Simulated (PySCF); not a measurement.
Species: FGe2H7Si.
Geometry (GFN2-xTB, Å), atoms numbered from 1 in this order:
```xyz
11
FGe2H7Si angstrom
F     -1.6263    2.1612    0.4599
Si    -1.9599    0.5864    0.4679
Ge    -0.2165   -0.4538   -0.6877
Ge     2.0288   -0.2926    0.0961
H     -3.2555    0.4966   -0.1905
H     -2.0354    0.2500    1.8844
H     -0.5163   -1.9322   -0.8190
H     -0.2032   -0.0474   -2.1452
H      3.0210   -1.0596   -0.7286
H      2.2086   -0.8152    1.4928
H      2.5600    1.1093    0.1439
```

PySCF, density fitting, gas phase, GFN2-xTB geometry. The standard run uses grid level 2 after a coarse-grid start, the def2-universal JK fitting basis (with tight functions added where the orbital basis needs them), an energy threshold of 1e-9 Eh and DIIS. Cycle counts include a coarse-grid stage where the run had one.

Task: Standard PBE0/pcSseg-1: E = -4546.394359 Eh, HOMO -8.452 eV, LUMO -0.871 eV, dipole 1.483 D, 11 cycles (coarse-grid cycles included). What changes at PBE0/pcSseg-1 with: grid level 3?

Result: E = -4546.394340 Eh (+0.019 mEh), HOMO -8.452 eV (0.000), LUMO -0.871 eV (0.000), dipole 1.483 D (0.000), 11 SCF cycles. The result matches the standard run within 0.02 mEh and 0.003 eV.

The cycles:
```
cycle   1  E = -4546.2841573914  dE = -1.228e+00  |g| = 1.260e+00  |ddm| = 3.168e+00
cycle   2  E = -4546.1949909358  dE =  8.917e-02  |g| = 1.394e+00  |ddm| = 1.401e+00
cycle   3  E = -4546.3874295751  dE = -1.924e-01  |g| = 2.189e-01  |ddm| = 9.993e-01
cycle   4  E = -4546.3939319793  dE = -6.502e-03  |g| = 6.773e-02  |ddm| = 1.725e-01
cycle   5  E = -4546.3943825410  dE = -4.506e-04  |g| = 7.271e-03  |ddm| = 4.334e-02
cycle   6  E = -4546.3943926527  dE = -1.011e-05  |g| = 1.663e-03  |ddm| = 1.031e-02
cycle   7  E = -4546.3943935819  dE = -9.292e-07  |g| = 2.484e-04  |ddm| = 2.503e-03
cycle   8  E = -4546.3943401235  dE = -3.067e-08  |g| = 2.316e-04  |ddm| = 1.039e-03
cycle   9  E = -4546.3943401249  dE = -1.398e-09  |g| = 2.345e-04  |ddm| = 4.171e-04
cycle  10  E = -4546.3943401348  dE = -9.889e-09  |g| = 3.306e-05  |ddm| = 2.051e-04
cycle  11  E = -4546.3943401350  dE = -1.828e-10  |g| = 3.650e-06  |ddm| = 2.682e-05
```

Cost: of two timed runs behind this (PBE0/pcSseg-1 NMR shielding; inputs of 11 atoms), the shorter needed 14 s of wall time and the longer 17 s, on one thread of Arm Neoverse V2. The hosts were shared with other jobs, which can slow a run.
